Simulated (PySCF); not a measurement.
PySCF input for Be(SH)(OSiH3) (BeH₄OSSi), SMILES [SiH3][O][Be][SH], PBE0/def2-TZVPD. Coordinates come from a PBE-D3(BJ)/def2-SVP optimisation. One conformer was computed; it need not be the lowest.

```python
import numpy as np
from pyscf import gto, scf, dft, lo
from pyscf.data import radii
from pyscf.prop.polarizability import rks as pol

mol = gto.M(
    atom='''
    Be    0.23681613    0.34029541    0.58170694
    S     0.91388758    1.21941796    2.13788617
    H     1.95520605    0.34213200    2.23169802
    O    -0.28357078   -0.29827784   -0.57620858
    Si   -0.86617377   -1.06580450   -1.93576847
    H    -2.31802724   -1.40860765   -1.74630536
    H    -0.08862761   -2.33089414   -2.17501072
    H    -0.72301815   -0.16701350   -3.13296108
    ''',
    basis='def2-TZVPD',
    charge=0,
    spin=0,
    max_memory=1600,
    verbose=4,
)
mf = dft.RKS(mol, xc='pbe0').density_fit(auxbasis='def2-universal-jkfit')
mf.grids.level = 3
mf.conv_tol = 1e-10
mf.max_cycle = 100
mf.kernel()
mf.analyze()

# [left out here: the lines that compute and print the populations, bond orders, multipoles and polarizability]
```

Output:

```
PySCF version 2.14.0

[INPUT] verbose = 4
[INPUT] num. atoms = 8
[INPUT] num. electrons = 46
[INPUT] charge = 0
[INPUT] spin (= nelec alpha-beta = 2S) = 0
[INPUT] symmetry False subgroup None
[INPUT] Mole.unit = angstrom
[INPUT] Symbol           X                Y                Z      unit          X                Y                Z       unit  Magmom
[INPUT]  1 Be     0.236816130000   0.340295410000   0.581706940000 AA    0.447517627579   0.643065126347   1.099266801359 Bohr   0.0
[INPUT]  2 S      0.913887580000   1.219417960000   2.137886170000 AA    1.726997234842   2.304365975776   4.040019346795 Bohr   0.0
[INPUT]  3 H      1.955206050000   0.342132000000   2.231698020000 AA    3.694803951593   0.646535778450   4.217298050534 Bohr   0.0
[INPUT]  4 O     -0.283570780000  -0.298277840000  -0.576208580000 AA   -0.535871111129  -0.563663426627  -1.088876406825 Bohr   0.0
[INPUT]  5 Si    -0.866173770000  -1.065804500000  -1.935768470000 AA   -1.636831201582  -2.014078607329  -3.658072248868 Bohr   0.0
[INPUT]  6 H     -2.318027240000  -1.408607650000  -1.746305360000 AA   -4.380436632881  -2.661882675467  -3.300038860260 Bohr   0.0
[INPUT]  7 H     -0.088627610000  -2.330894140000  -2.175010720000 AA   -0.167481909975  -4.404751549954  -4.110174578793 Bohr   0.0
[INPUT]  8 H     -0.723018150000  -0.167013500000  -3.132961080000 AA   -1.366306286590  -0.315609774105  -5.920438400122 Bohr   0.0

nuclear repulsion = 155.210868116035
number of shells = 75
number of NR pGTOs = 271
number of NR cGTOs = 187
basis = def2-TZVPD
ecp = {}


[settings echo left out]
init E= -779.906673464768
  HOMO = -0.317842242852275  LUMO = -0.0771027724004001  gap/eV = 6.55085
cycle= 1 E= -779.758119309879  delta_E= 0.149  |g|= 0.84  |ddm|= 3.56
  HOMO = -0.17108771314915  LUMO = -0.0121831618711119  gap/eV = 4.32401
cycle= 2 E= -779.399750071775  delta_E= 0.358  |g|= 1.58  |ddm|= 1.74
  HOMO = -0.265108469852763  LUMO = -0.0277604388650959  gap/eV = 6.45857
[...]
MO #128 energy= 1.68434253668611   occ= 0
MO #129 energy= 1.69969321215778   occ= 0
MO #130 energy= 1.73931887969541   occ= 0
MO #131 energy= 1.74180712569071   occ= 0
MO #132 energy= 1.82998934200513   occ= 0
MO #133 energy= 1.86767251286241   occ= 0
MO #134 energy= 1.90529961504837   occ= 0
MO #135 energy= 1.90869061988886   occ= 0
MO #136 energy= 1.93134610003726   occ= 0
MO #137 energy= 1.94291885701123   occ= 0
MO #138 energy= 1.97823908460778   occ= 0
MO #139 energy= 1.99387110532346   occ= 0
MO #140 energy= 2.01439500449544   occ= 0
MO #141 energy= 2.04046765266136   occ= 0
MO #142 energy= 2.04464731444107   occ= 0
MO #143 energy= 2.05642595475433   occ= 0
MO #144 energy= 2.10462864323619   occ= 0
MO #145 energy= 2.16582792609849   occ= 0
MO #146 energy= 2.17714411907032   occ= 0
MO #147 energy= 2.19851302335707   occ= 0
MO #148 energy= 2.22778251852424   occ= 0
MO #149 energy= 2.36756400994151   occ= 0
MO #150 energy= 2.49187089654693   occ= 0
MO #151 energy= 2.53572088479053   occ= 0
MO #152 energy= 2.53634175756163   occ= 0
MO #153 energy= 2.71354150818146   occ= 0
MO #154 energy= 2.77145926797265   occ= 0
MO #155 energy= 2.85329874609336   occ= 0
MO #156 energy= 2.86179949080179   occ= 0
MO #157 energy= 2.88574335408747   occ= 0
MO #158 energy= 2.98736691033778   occ= 0
MO #159 energy= 2.98958205798438   occ= 0
MO #160 energy= 3.00395880611059   occ= 0
MO #161 energy= 3.43379554900467   occ= 0
MO #162 energy= 3.66686441147453   occ= 0
MO #163 energy= 5.13236366506584   occ= 0
MO #164 energy= 5.1388524510198    occ= 0
MO #165 energy= 5.16012722494175   occ= 0
MO #166 energy= 5.16177453018474   occ= 0
MO #167 energy= 5.2769590766377    occ= 0
MO #168 energy= 5.27741330550797   occ= 0
MO #169 energy= 5.39341498027834   occ= 0
MO #170 energy= 5.9659400829563    occ= 0
MO #171 energy= 5.97220084884311   occ= 0
MO #172 energy= 6.37405281127899   occ= 0
MO #173 energy= 6.37896198130276   occ= 0
MO #174 energy= 6.42411248776815   occ= 0
MO #175 energy= 6.42437826448456   occ= 0
MO #176 energy= 6.65534013486102   occ= 0
MO #177 energy= 6.66026656165482   occ= 0
MO #178 energy= 6.67485960352478   occ= 0
MO #179 energy= 6.97466224959867   occ= 0
MO #180 energy= 7.24741525832604   occ= 0
MO #181 energy= 8.33053177549375   occ= 0
MO #182 energy= 9.01885052185835   occ= 0
MO #183 energy= 9.10549248260764   occ= 0
MO #184 energy= 9.43776828209609   occ= 0
MO #185 energy= 11.4442274834754   occ= 0
MO #186 energy= 19.19574959684     occ= 0
MO #187 energy= 44.0549455604709   occ= 0
 ** Mulliken pop on meta-lowdin orthogonal AOs  **
 ** Mulliken pop  **
pop of  0 Be 1s           1.99978
pop of  0 Be 2s           0.47982
pop of  0 Be 3s           0.00421
pop of  0 Be 4s           0.00014
pop of  0 Be 5s           0.00050
pop of  0 Be 2px          0.03069
pop of  0 Be 2py          0.03070
pop of  0 Be 2pz          0.03043
pop of  0 Be 3px          0.00979
pop of  0 Be 3py          0.01026
pop of  0 Be 3pz          0.01425
pop of  0 Be 4px          0.00039
pop of  0 Be 4py          0.00056
pop of  0 Be 4pz          0.00172
pop of  0 Be 5px          0.00193
pop of  0 Be 5py          0.00302
pop of  0 Be 5pz          0.00674
pop of  0 Be 3dxy         0.00139
pop of  0 Be 3dyz         0.00145
pop of  0 Be 3dz^2        0.00397
pop of  0 Be 3dxz         0.00178
pop of  0 Be 3dx2-y2      0.00085
pop of  1 S 1s            1.99999
pop of  1 S 2s            1.99974
pop of  1 S 3s            1.77950
pop of  1 S 4s            0.00309
pop of  1 S 5s            0.00132
pop of  1 S 6s            0.00088
pop of  1 S 2px           1.99989
pop of  1 S 2py           1.99991
pop of  1 S 2pz           1.99992
pop of  1 S 3px           1.44868
pop of  1 S 3py           1.64811
pop of  1 S 3pz           1.75847
pop of  1 S 4px           0.00615
pop of  1 S 4py           0.00305
pop of  1 S 4pz           0.00260
pop of  1 S 5px           0.00031
pop of  1 S 5py           0.00068
pop of  1 S 5pz           0.00168
pop of  1 S 6px           0.00016
pop of  1 S 6py           0.00021
pop of  1 S 6pz           0.00018
pop of  1 S 7px           0.00006
pop of  1 S 7py           0.00008
pop of  1 S 7pz           0.00014
pop of  1 S 3dxy          0.01183
pop of  1 S 3dyz          0.01151
pop of  1 S 3dz^2         0.01190
pop of  1 S 3dxz          0.00481
pop of  1 S 3dx2-y2       0.00287
pop of  1 S 4dxy          0.00104
pop of  1 S 4dyz          0.00136
pop of  1 S 4dz^2         0.00267
pop of  1 S 4dxz          0.00101
pop of  1 S 4dx2-y2       0.00093
pop of  1 S 5dxy          0.00041
pop of  1 S 5dyz          0.00128
pop of  1 S 5dz^2         0.00119
pop of  1 S 5dxz          0.00093
pop of  1 S 5dx2-y2       0.00027
pop of  1 S 4f-3          0.00021
pop of  1 S 4f-2          0.00083
pop of  1 S 4f-1          0.00085
pop of  1 S 4f+0          0.00039
pop of  1 S 4f+1          0.00092
pop of  1 S 4f+2          0.00027
pop of  1 S 4f+3          0.00013
pop of  2 H 1s            0.87146
pop of  2 H 2s            0.00666
pop of  2 H 3s            0.00100
pop of  2 H 2px           0.00302
pop of  2 H 2py           0.00220
pop of  2 H 2pz           0.00218
pop of  2 H 3px           0.00081
pop of  2 H 3py           0.00133
pop of  2 H 3pz           0.00091
pop of  3 O 1s            1.99996
pop of  3 O 2s            1.69896
pop of  3 O 3s            0.00310
pop of  3 O 4s            0.00096
pop of  3 O 5s            0.00030
pop of  3 O 6s            0.00005
pop of  3 O 2px           1.84650
pop of  3 O 2py           1.82938
pop of  3 O 2pz           1.73136
pop of  3 O 3px           0.01209
pop of  3 O 3py           0.01131
pop of  3 O 3pz           0.00560
pop of  3 O 4px           0.00171
pop of  3 O 4py           0.00200
pop of  3 O 4pz           0.00445
pop of  3 O 5px           0.00114
pop of  3 O 5py           0.00106
pop of  3 O 5pz           0.00095
pop of  3 O 3dxy          0.00055
pop of  3 O 3dyz          0.00169
pop of  3 O 3dz^2         0.00160
pop of  3 O 3dxz          0.00111
pop of  3 O 3dx2-y2       0.00022
pop of  3 O 4dxy          0.00073
pop of  3 O 4dyz          0.00079
pop of  3 O 4dz^2         0.00193
pop of  3 O 4dxz          0.00087
pop of  3 O 4dx2-y2       0.00050
pop of  3 O 5dxy          0.00120
pop of  3 O 5dyz          0.00237
pop of  3 O 5dz^2         0.00329
pop of  3 O 5dxz          0.00214
pop of  3 O 5dx2-y2       0.00064
pop of  3 O 4f-3          0.00006
pop of  3 O 4f-2          0.00049
pop of  3 O 4f-1          0.00066
pop of  3 O 4f+0          0.00041
pop of  3 O 4f+1          0.00048
pop of  3 O 4f+2          0.00033
pop of  3 O 4f+3          0.00007
pop of  4 Si 1s           1.99999
pop of  4 Si 2s           1.99971
pop of  4 Si 3s           1.03275
pop of  4 Si 4s           0.00409
pop of  4 Si 5s           0.00062
pop of  4 Si 6s           0.00024
pop of  4 Si 2px          1.99989
pop of  4 Si 2py          1.99989
pop of  4 Si 2pz          1.99989
pop of  4 Si 3px          0.79066
pop of  4 Si 3py          0.75411
pop of  4 Si 3pz          0.58173
pop of  4 Si 4px          0.00818
pop of  4 Si 4py          0.00819
pop of  4 Si 4pz          0.00819
pop of  4 Si 5px          0.00058
pop of  4 Si 5py          0.00075
pop of  4 Si 5pz          0.00156
pop of  4 Si 6px          0.00004
pop of  4 Si 6py          0.00005
pop of  4 Si 6pz          0.00009
pop of  4 Si 3dxy         0.00742
pop of  4 Si 3dyz         0.01045
pop of  4 Si 3dz^2        0.01326
pop of  4 Si 3dxz         0.00697
pop of  4 Si 3dx2-y2      0.00876
pop of  4 Si 4dxy         0.00115
pop of  4 Si 4dyz         0.00146
pop of  4 Si 4dz^2        0.00116
pop of  4 Si 4dxz         0.00049
pop of  4 Si 4dx2-y2      0.00109
pop of  4 Si 5dxy         0.00075
pop of  4 Si 5dyz         0.00127
pop of  4 Si 5dz^2        0.00163
pop of  4 Si 5dxz         0.00061
pop of  4 Si 5dx2-y2      0.00088
pop of  4 Si 4f-3         0.00021
pop of  4 Si 4f-2         0.00020
pop of  4 Si 4f-1         0.00095
pop of  4 Si 4f+0         0.00027
pop of  4 Si 4f+1         0.00026
pop of  4 Si 4f+2         0.00024
pop of  4 Si 4f+3         0.00053
pop of  5 H 1s            1.10140
pop of  5 H 2s            0.00320
pop of  5 H 3s            0.00101
pop of  5 H 2px           0.00318
pop of  5 H 2py           0.00058
pop of  5 H 2pz           0.00079
pop of  5 H 3px           0.00099
pop of  5 H 3py           0.00088
pop of  5 H 3pz           0.00073
pop of  6 H 1s            1.10243
pop of  6 H 2s            0.00316
pop of  6 H 3s            0.00102
pop of  6 H 2px           0.00142
pop of  6 H 2py           0.00245
pop of  6 H 2pz           0.00065
pop of  6 H 3px           0.00066
pop of  6 H 3py           0.00105
pop of  6 H 3pz           0.00089
pop of  7 H 1s            1.10158
pop of  7 H 2s            0.00320
pop of  7 H 3s            0.00102
pop of  7 H 2px           0.00052
pop of  7 H 2py           0.00183
pop of  7 H 2pz           0.00220
pop of  7 H 3px           0.00079
pop of  7 H 3py           0.00058
pop of  7 H 3pz           0.00124
 [note: PySCF takes these on meta-Lowdin orbitals]
 ** Mulliken atomic charges  **
charge of    0Be =      1.36562
charge of    1S =     -0.71239
charge of    2H =      0.11043
charge of    3O =     -1.17297
charge of    4Si =      0.74877
charge of    5H =     -0.11278
charge of    6H =     -0.11372
charge of    7H =     -0.11296
Dipole moment(X, Y, Z, Debye):  0.21646, -0.80885, -0.63118
Mulliken charges [-0.1626 -0.4118  0.1901  0.3025  0.1147 -0.01   -0.0128 -0.0101] spin [0. 0. 0. 0. 0. 0. 0. 0.]
lowdin charges [ 0.0323  0.3752 -0.2273 -0.4832  0.5066 -0.0678 -0.068  -0.0679] spin [0. 0. 0. 0. 0. 0. 0. 0.]
meta_lowdin charges [ 1.3656 -0.7124  0.1104 -1.173   0.7488 -0.1128 -0.1137 -0.113 ] spin [0. 0. 0. 0. 0. 0. 0. 0.]
IAO charges [ 1.5184 -0.7834  0.1062 -1.2712  0.8774 -0.1486 -0.15   -0.1488] spin [0. 0. 0. 0. 0. 0. 0. 0.]
bond order Be1-S2: Mayer 0.794, Wiberg (Lowdin) 1.485
bond order Be1-H3: Mayer 0.044, Wiberg (Lowdin) 0.234
bond order S2-H3: Mayer 0.926, Wiberg (Lowdin) 1.477
bond order Be1-O4: Mayer 2.061, Wiberg (Lowdin) 1.439
bond order S2-O4: Mayer 0.403, Wiberg (Lowdin) 0.226
bond order Be1-Si5: Mayer 0.090, Wiberg (Lowdin) 0.202
bond order O4-Si5: Mayer 0.830, Wiberg (Lowdin) 1.866
bond order O4-H6: Mayer -0.020, Wiberg (Lowdin) 0.177
bond order Si5-H6: Mayer 0.978, Wiberg (Lowdin) 0.878
bond order O4-H7: Mayer -0.020, Wiberg (Lowdin) 0.178
bond order Si5-H7: Mayer 0.979, Wiberg (Lowdin) 0.878
bond order H6-H7: Mayer 0.011, Wiberg (Lowdin) 0.113
bond order O4-H8: Mayer -0.020, Wiberg (Lowdin) 0.177
bond order Si5-H8: Mayer 0.978, Wiberg (Lowdin) 0.879
bond order H6-H8: Mayer 0.012, Wiberg (Lowdin) 0.113
bond order H7-H8: Mayer 0.012, Wiberg (Lowdin) 0.113
dipole / D [ 0.2165 -0.8088 -0.6312] traceless quadrupole (Buckingham) / D A [[ 4.0873 -3.2535  0.9453]
 [-3.2535 -0.8765 -3.6148]
 [ 0.9453 -3.6148 -3.2108]]
ESP charges [ 0.5035 -0.3741  0.1383 -0.3627  0.2253 -0.0363 -0.0536 -0.0405]
Isotropic polarizability 68.2017421109
Polarizability anisotropy 12.3192304675
 [note: PySCF forms this from the diagonal elements only, so it depends on the orientation; the off-diagonal elements here (xy 4.21, xz 7.48, yz 8.66 bohr^3) make the true, rotation-invariant anisotropy much larger]
```

The calculation finished and met its thresholds. Plain Mulliken charges and Mayer bond orders are unreliable in a basis with diffuse functions: the negative Be, the positive O and the S–O bond order of 0.403 should not be read as chemistry.
